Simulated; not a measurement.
Values are calculated unless marked as measured or tabulated.
The neptunium ion Np42+, configuration [Kr] 4d10 4f5.

Code: a radial shooting solver on a logarithmic mesh with Libxc functionals. Model: scalar-relativistic Kohn-Sham, BLYP, spin-polarised, spherical densities, finite nucleus; open shells are filled with parallel spins first (spin-orbit coupling, left out, can overturn this in heavy ions); Fermi nuclear charge, rms radius 5.7436 fm.

Energy parts (hartree):
total: -27693.1343
kinetic: 32848.7914
electron-nucleus: -66903.6326
Hartree: 6773.5077
exchange-correlation: -411.8009

Orbitals (lengths in bohr, moments of r in powers of bohr):
\begin{tabular}{lrrr}
orbital & occ. & eigenvalue (hartree) & <r^4> \\ \hline
1s down & 1 & -4438.381 & 1.850e-07 \\
1s up & 1 & -4438.380 & 1.850e-07 \\
2s up & 1 & -885.1709 & 0.00002519 \\
2s down & 1 & -885.1593 & 0.00002518 \\
2p up & 3 & -744.1464 & 0.00002314 \\
2p down & 3 & -744.1357 & 0.00002313 \\
3s up & 1 & -271.1413 & 0.0008711 \\
3s down & 1 & -270.8377 & 0.0008685 \\
3p up & 3 & -231.9630 & 0.001037 \\
3p down & 3 & -231.6409 & 0.001033 \\
3d up & 5 & -198.6967 & 0.0007933 \\
3d down & 5 & -198.4475 & 0.0007893 \\
4s up & 1 & -111.3743 & 0.01481 \\
4s down & 1 & -110.9483 & 0.01487 \\
4p up & 3 & -97.77454 & 0.01922 \\
4p down & 3 & -97.38171 & 0.01933 \\
4d up & 5 & -84.79117 & 0.02117 \\
4d down & 5 & -84.39889 & 0.02133 \\
4f up & 5 & -72.16326 & 0.01732 \\
4f down & 0 & -71.69659 & 0.01755 \\
\end{tabular}

The highest occupied level is 4f up at -1963.7 eV. The electron density at the nucleus is 7.46e+06 e/bohr^3 (large components only). Spin moment in Bohr magnetons: 5. The spin density at the nucleus is -102.9 e/bohr^3 (1s 0.3, 2s -24.8, 3s -226.9, 4s 148.5). For comparison, the ionisation energy in NIST's Atomic Spectra Database is 1990 eV (theoretical). In exact Kohn-Sham theory the highest level is minus the ionisation energy; the functional's error, spin-orbit coupling or QED terms that a run lacks, the filling of open shells and the uncertainty of a tabulated value can all part the two. The density falls to 0.001 e/bohr^3 at r = 0.96 bohr.

Time and hardware: the calculation behind this took 0.23 s on one thread (processor not recorded).
